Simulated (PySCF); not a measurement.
**Polarisability and C₆ of Cm⁺ (curium, charge +1)**

[Rn] 5f6 6d1 7s2, one real determinant (an excited configuration). Calculation: PySCF 2.14, in ANO-RCC-VTZP (9s8p6d4f2g1h, 120 functions); scalar relativity by spin-free X2C-1e. Coupled (time-dependent) response in atomic units; α is the mean over directions. The basis has no added diffuse functions, which lowers α and C₆.

```tsv
method	mean α (bohr³)	α xx, yy, zz	C₆ (like pair)	S(−4)
UHF	75.20	72.85, 72.85, 79.90	947.1	2403
```

S(−4) is the Cauchy moment in α(ω) = α(0) + S(−4) ω² + …

Spin-orbit coupling is absent.

α(iu) at UHF:

```
u (hartree)  α(iu) (bohr³)
          0          75.20
     0.0500          70.19
      0.100          59.39
      0.200          38.73
      0.300          26.30
      0.500          15.15
      0.750          9.751
       1.00          7.119
       1.50          4.476
       2.00          3.147
       3.00          1.844
       5.00         0.8788
```

For an ion, C₆ is the dispersion term alone; charge-induced terms of lower order in 1/R come first.

The components differ because the open shell of this determinant is not spherical; for a pure term their mean is the scalar polarisability.

⟨L²⟩ = 18.88 against 30 for a pure H term, so this real determinant mixes terms. Spin-orbit coupling, absent here, splits the open shell strongly. ⟨S²⟩ = 15.92 against 15.75 shows spin contamination.
